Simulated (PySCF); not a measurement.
**Structure from 2D NMR**

Compound of formula C6HF5. Correlations simulated from computed shifts and the bond graph:

HSQC (one-bond C–H):
```
  δH     δC
7.17  107.6
```

HMBC (two and three bonds, from the bond graph):
```
  δH            δC
7.17  156.3, 147.9
```

Carbons without hydrogens: δ 156.3, 153.1, 147.9.

Computational details: structure optimised with GFN2-xTB, PBE0/pcSseg-1 with gauge-including orbitals, in PySCF 2.14 (gas phase, non-relativistic Hamiltonian, single conformer, one averaged value for each set of equivalent atoms).

δ = σ(ref) − σ, references computed at the same level: ¹H (σref 31.72), ¹³C (σref 186.93) against TMS.

Exchangeable hydrogens are left out of these lists.

Q: Work out the connectivity.

A: `Fc1cc(F)c(F)c(F)c1F`.

Atoms are numbered as in `[F:1][c:2]1[cH:3][c:4]([F:5])[c:6]([F:7])[c:8]([F:9])[c:10]1[F:11]`; H(Xn) means a hydrogen on atom n.

δC 156.3 is C2/C4, an aromatic carbon bearing fluorine. δC 153.1 is C8, an aromatic carbon bearing fluorine. δC 147.9 is C6/C10, an aromatic carbon bearing fluorine. δC 107.6 is C3, an aromatic CH (δH 7.17). HMBC from δH 7.17 reaches the proton-free carbons C2/C4, C6/C10.

The data come from this structure; uniqueness wasn't tested.

Shifts are as computed. Against solution values, carbons near 30 ppm lie about +3 ppm off and those near 130 ppm about +5 ppm. Of 1211 compounds with measured shifts, 218 miss one by over three times the rms of a fit or turn the order of signals round; such compounds aren't used in these exercises.

Time and hardware: the PBE0/pcSseg-1 NMR shielding run behind this (12 atoms in its input) needed 45 s of wall time on one thread (processor not recorded).
